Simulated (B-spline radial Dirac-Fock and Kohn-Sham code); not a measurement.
How the binding energies of Bk¹⁹⁺ add up

System: berkelium as Bk¹⁹⁺, [Xe] 4f14 5d10; nuclear rms radius 5.8153 fm (A = 247).

Method: multi-electron Dirac-Fock with separately optimised hole states, Breit and Lamb-shift corrections added in first order. Computed with a radial finite-basis atomic code. No correlation. Energies are counted from the vacuum level.

All terms are in eV, carry their sign (relaxation lowers the binding energy) and add up to the binding energy; ⟨r⟩ is the mean radius of the orbital in the initial state.

```
subshell  −ε (Koopmans)  relaxation    Breit      QED  binding energy  ⟨r⟩ (bohr)
       K       132955.2     -100.58  -578.30  -309.89        131966.4       0.013
      L1        25866.4      -56.55   -73.95   -53.12         25682.8       0.052
      L2        24977.6      -62.80  -122.50    -5.60         24786.7       0.042
      L3        19976.4      -55.57   -62.58    -7.27         19850.9       0.053
      M1         7026.8      -28.59   -15.05   -12.48          6970.6       0.136
      M2         6621.6      -30.33   -25.24    -1.71          6564.3       0.127
      M3         5441.9      -26.44   -12.07    -2.00          5401.4       0.147
      M4         4812.3      -30.29   -10.95     0.82          4771.9       0.126
      M5         4582.3      -29.04    -7.29     0.26          4546.2       0.132
      N1         2181.9       -9.96    -3.66    -3.40          2164.8       0.293
      N2         1995.0      -10.19    -6.20    -0.39          1978.3       0.291
      N3         1674.2       -8.34    -2.58    -0.49               ?       0.327
      N4         1378.8       -8.72    -2.02     0.24          1368.3       0.321
      N5         1320.5       -8.19    -1.11     0.10          1311.3       0.332
      N6          930.4       -9.21    -0.22     0.23           921.2       0.317
      N7          914.7       -8.93     0.19     0.17           906.2       0.322
      O1          800.6       -1.83    -0.97    -0.92           796.9       0.596
      O2          721.4       -1.76    -1.56    -0.09           718.0       0.613
      O3          636.4       -1.31    -0.61    -0.12           634.3       0.678
      O4          512.7       -1.17    -0.40     0.06           511.2       0.723
      O5          498.9       -1.04    -0.19     0.03           497.7       0.744
```

Task: Which binding energy belongs in the row of N3?

Result: 1662.8 eV, the sum of the terms in that row (to rounding).

For the deepest level, K (1s), the Breit terms make up -0.438 % of the binding energy, QED -0.235 % and orbital relaxation -0.076 %.

Spin-orbit splittings: 2p 4935.8 eV, 3p 1162.9 eV, 3d 225.7 eV, 4p 315.4 eV, 4d 57.01 eV, 4f 15.06 eV, 5p 83.60 eV, 5d 13.57 eV.

Going to the tabulated ground configuration of the next ion removes an electron from O5 (5d5/2), computed at 497.7 eV. NIST lists 497 ± 4 eV as the ionisation energy of this species (theoretical), -0.67 eV from the computed value, within the stated uncertainty.
